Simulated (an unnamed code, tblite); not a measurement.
Cost and result up the ladder for B(OEt)3 (C6H15BO3) (25 atoms). Total charge 0; singlet. Geometry: PBE-D4/def2-SVP.

Cartesian coordinates in Å:
```
B 0.498 0.567 0.043
O 0.053 -0.641 -0.468
C -0.289 -1.806 0.266
C 0.876 -2.337 1.090
H -1.178 -1.625 0.914
H -0.602 -2.566 -0.483
H 0.594 -3.277 1.609
H 1.749 -2.550 0.440
H 1.194 -1.602 1.858
O 0.309 1.063 1.314
C -0.732 0.718 2.211
C -2.117 1.011 1.644
H -0.659 -0.350 2.527
H -0.566 1.321 3.129
H -2.903 0.781 2.393
H -2.204 2.080 1.365
H -2.319 0.405 0.737
O 1.218 1.387 -0.790
C 1.596 0.966 -2.097
C 0.489 1.209 -3.115
H 2.504 1.549 -2.366
H 1.874 -0.112 -2.091
H 0.834 0.947 -4.137
H -0.399 0.588 -2.880
H 0.183 2.276 -3.115
```

The unnamed code on 2 threads of AMD EPYC 7R13 on a shared host and a share (18 GiB) of an NVIDIA H100 80GB HBM3; xTB runs through tblite on one thread. Times are rough, summed over both states, and most runs start from the orbitals of an earlier one. PBE0-D4/def2-TZVP serves as the yardstick here, not as an exact answer. The other state is a triplet.

The xTB rows come from tblite. HOMO above LUMO, or a gap near zero within one spin, warns that the state may not be the lowest or that an electron is smeared out.

xTB has no spin-polarisation term.

| level | functions | vertical triplet (eV) | difference from PBE0-D4/def2-TZVP (eV) | remarks |
| --- | --- | --- | --- | --- |
| GFN1-xTB | 70 | 8.61 | 0.98 | – |
| r2SCAN-D4/def2-TZVP (with forces) | 400 | 7.24 | -0.39 | HOMO above zero (triplet) |
| PBE0-D4/def2-TZVP (with forces) | 400 | 7.63 | 0.00 | – |
| PBE-D4/def2-TZVP | 400 | 6.77 | -0.86 | gap within one spin near zero (triplet) |
| GFN2-xTB | 55 | 8.20 | 0.57 | – |

Task: Estimate how long each takes.

Result: PBE-D4/def2-TZVP 20 s; r2SCAN-D4/def2-TZVP (with forces) 25 s; PBE0-D4/def2-TZVP (with forces) 25 s. On shared hardware such times vary by a factor of up to 3.
